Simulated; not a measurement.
Program: an electronic-structure code.

Input file:

```yaml
crystal:
  periodic: [false, false, false]
  atoms:
    - { symbol: C, position_ang: [-1.500772, -0.652293, -0.364471] }
    - { symbol: C, position_ang: [-0.147122, -0.245229, -0.07575] }
    - { symbol: C, position_ang: [1.119493, -0.665686, 0.03128] }
    - { symbol: F, position_ang: [1.648293, -1.897763, 0.110955] }
    - { symbol: Sn, position_ang: [1.26124, 1.413891, 0.416349] }
    - { symbol: H, position_ang: [-1.988648, -0.929314, 0.628792] }
    - { symbol: H, position_ang: [-2.107493, 0.184757, -0.734214] }
    - { symbol: H, position_ang: [-1.600977, -1.49034, -1.069635] }
    - { symbol: H, position_ang: [1.500467, 1.825785, 2.087637] }
    - { symbol: H, position_ang: [1.956926, 2.353258, -0.786525] }
basis:
  gaussian: { orbitals: def2-SVP }
hamiltonian:
  xc: b3lyp
  dispersion: d4
md:
  timestep: 0.25
  n_steps: 25
  ensemble: nvt_langevin
  initial_velocities: maxwell_boltzmann
  seed: 27668
scf:
  lower_state_search: "off"
```

Command:

```bash
$ dft run input.yaml --threads 2 --pin off --max-ram 3072MiB --backend cpu --events-out ev --progress --plain --runs-dir out
```

**Question.** Does this input run?

**Answer.** The input was rejected before any iteration.

```
Error: invalid value for `md.temperature`: is required — the nvt_* ensembles, npt_langevin and the maxwell_boltzmann velocity draw need a target temperature in K
```

Cost: the B3LYP-D4/def2-SVP dynamics run behind this (10 atoms in its input) lasted 0.04 s of wall time on 2 threads of Arm Neoverse N1. The host was shared, and the program was a development build.
